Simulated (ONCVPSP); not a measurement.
**Scattering properties, ONCV potential for Pd (Z = 46)**

| Quantity | Value |
| --- | --- |
| Element | Pd (Z = 46) |
| Generator | ONCVPSP 4.0.1 |
| Type | optimised norm-conserving Vanderbilt (ONCV) |
| Functional | Wu-Cohen |
| Relativity | scalar-relativistic |
| Frozen core | [Ar] 3d10 |
| Valence charge | 18 |
| Reference configuration | 4s2 4p6 4d10 |
| Partial waves | 4s: rc 1.45 bohr, ncon 5, nbas 8, qcut 9.1 1/bohr, 2 projectors, debl 3.2 Ha; 4p: rc 1.50 bohr, ncon 5, nbas 10, qcut 7.4 1/bohr, 2 projectors, debl 0.5 Ha; 4d: rc 1.65 bohr, ncon 4, nbas 9, qcut 8.6 1/bohr, 2 projectors, debl 1.3 Ha |
| Local potential | polynomial inside 1.10 bohr (lpopt 5, dvloc0 -1 Ha) |
| Core correction | Teter function, fcfact 4.5, rcfact 1.6 |

In the p channel the program set the typed energies aside and used -1.880, 0.250 Ha.

The phase is arctan(r·R′/R) of the radial function R(r), unwrapped; energies in Ha, scanned from -5 to 5 Ha. A pole is an energy at which the radial function vanishes at the test radius. The pseudo phase is shifted by a multiple of π to meet the all-electron one at the reference energy, and phase errors are pseudo minus all-electron; the curves can meet again beyond the range given. Levels narrower than the energy grid can be missing from the lists of poles.

**Question.** For each channel, where are the poles, and over which energies does the pseudopotential scatter like the atom?

**Answer.**

```
channel  radius (bohr)  reference energy (Ha)  poles, all-electron  poles, pseudo  unbroken range about the reference energy with phases within 0.05 rad  phase error 1 Ha above the reference energy (rad)
      s           1.47                  -3.13                -2.41          -2.41                                                        the whole range                                             -0.000
      p           1.52                  -1.88                -1.04          -1.04                                                        the whole range                                             -0.000
      d           1.68                  -0.15                 0.87           0.87                                                        the whole range                                             +0.000
```

Note: ghosts flagged at negative energy: d at -1455.7 eV; GHOST(+) flagged for s at 288.9 eV. A true bound ghost makes a file unfit for plane-wave use.

Phases in the s channel:

| E (Ha) | all-electron | pseudo |
| --- | --- | --- |
| -4.96 | 1.025 | 1.025 |
| -4.72 | 0.933 | 0.933 |
| -4.48 | 0.790 | 0.790 |
| -4.24 | 0.542 | 0.542 |
| -4.00 | 0.104 | 0.104 |
| -3.76 | -0.492 | -0.492 |
| -3.52 | -0.953 | -0.953 |
| -3.28 | -1.216 | -1.216 |
| -3.04 | -1.369 | -1.369 |
| -2.80 | -1.468 | -1.468 |
| -2.56 | -1.537 | -1.537 |
| -2.32 | -1.589 | -1.589 |
| -2.08 | -1.632 | -1.632 |
| -1.84 | -1.668 | -1.668 |
| -1.60 | -1.700 | -1.700 |
| -1.36 | -1.730 | -1.730 |
| -1.12 | -1.759 | -1.759 |
| -0.88 | -1.788 | -1.788 |
| -0.64 | -1.817 | -1.817 |
| -0.40 | -1.849 | -1.849 |
| -0.16 | -1.883 | -1.883 |
| 0.08 | -1.921 | -1.921 |
| 0.32 | -1.964 | -1.964 |
| 0.56 | -2.015 | -2.015 |
| 0.80 | -2.077 | -2.077 |
| 1.04 | -2.153 | -2.153 |
| 1.28 | -2.250 | -2.250 |
| 1.52 | -2.374 | -2.374 |
| 1.76 | -2.537 | -2.538 |
| 2.00 | -2.748 | -2.749 |
| 2.24 | -3.005 | -3.007 |
| 2.48 | -3.286 | -3.289 |
| 2.72 | -3.552 | -3.555 |
| 2.96 | -3.775 | -3.778 |
| 3.20 | -3.948 | -3.951 |
| 3.44 | -4.080 | -4.083 |
| 3.68 | -4.181 | -4.184 |
| 3.92 | -4.259 | -4.262 |
| 4.16 | -4.321 | -4.324 |
| 4.40 | -4.372 | -4.375 |
| 4.64 | -4.413 | -4.416 |
| 4.88 | -4.448 | -4.451 |

Cost: the ONCVPSP run behind this needed 3.6 s of wall time on one thread (processor not recorded).
